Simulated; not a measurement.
Coupled-cluster diagnostics for SiH2Me(NHtBu) (C₅H₁₅NSi).

Geometry of the singlet (r2SCAN-D4/def2-SVP):

Cartesian coordinates in Å:
```
Si 0.315 0.164 1.842
H 0.852 1.550 2.015
H -1.094 0.200 2.372
C 1.318 -1.048 2.863
H 1.321 -0.754 3.925
H 2.363 -1.083 2.518
H 0.901 -2.067 2.802
N 0.448 -0.348 0.183
C -0.282 0.165 -0.984
C -0.495 1.672 -0.812
C 0.566 -0.095 -2.235
C -1.643 -0.537 -1.123
H 0.703 -1.328 0.063
H -1.017 2.087 -1.687
H -1.112 1.891 0.076
H 0.469 2.192 -0.699
H 1.543 0.404 -2.145
H 0.062 0.272 -3.144
H 0.746 -1.176 -2.364
H -2.263 -0.360 -0.229
H -1.506 -1.626 -1.231
H -2.198 -0.177 -2.006
```

Correlated methods freeze 11 core orbitals.

Problem. Estimate the CCSD(T) correlation energy, the shares of MP2 and (T), T1 and the reference's ⟨S²⟩ for: charge 0, singlet, own geometry in def2-SVP; and the rough time on 2 threads of AMD EPYC 7R13 on a shared host and a share (18 GiB) of an NVIDIA H100 80GB HBM3.

Solution. 
| state | basis | correlation (eV) | MP2 share (%) | (T) share (%) | T1 | ⟨S²⟩ (pure) | wall time |
| --- | --- | --- | --- | --- | --- | --- | --- |
| charge 0, singlet, own geometry | def2-SVP | -30.789 | 88.7 | 2.9 | 0.009 | 0.00 (0.00) | 3.4 s |
Customary marks for T1 are 0.02 (closed shells), 0.045 (open shells) and about 0.05 (3d metals). T1 stays under 0.02 throughout.
